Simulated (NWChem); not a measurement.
GaH$_{5}$O$_{3}$; SMILES of its parts O.[OH][GaH][OH]

```xyz
9

Ga     0.3619     0.0008    -0.2775
H      0.8348     0.0018    -1.7646
O      0.3347    -1.4844     0.7666
H      0.8133    -2.2496     0.4382
O      0.3286     1.4858     0.7667
H      0.8040     2.2530     0.4384
O     -1.7328    -0.0036     0.0113
H     -1.6940     0.7714     0.6020
H     -1.6907    -0.7785     0.6020
```
Atoms are numbered in this order, from 1.

Results from NWChem. STO-3G and 3-21G are far too small for this property and stand as cheap habits. The geometry was optimised at PBE0/def2-SVP. GIAO values for the isolated, static molecule; σ is the absolute isotropic shielding, δ = σ(reference) − σ with the isolated reference molecule computed at the same levels (1H: tetramethylsilane, 17O: water).

For level BHandHLYP/pcSseg-1:

```yaml
"σ Ga1 (ppm)": 1574.1
"δ H2 (ppm)": 4.58
"δ O3 (ppm)": 34.8
"δ H4 (ppm)": 1.12
"δ O7 (ppm)": 65.8
"δ H8 (ppm)": 4.11
```

Q: What are these values for level Hartree-Fock/STO-3G?

A: 
- σ Ga1 (ppm) = 1619.2
- δ H2 (ppm) = 0.75
- δ O3 (ppm) = -84.4
- δ H4 (ppm) = -3.14
- δ O7 (ppm) = -11.2
- δ H8 (ppm) = 3.93
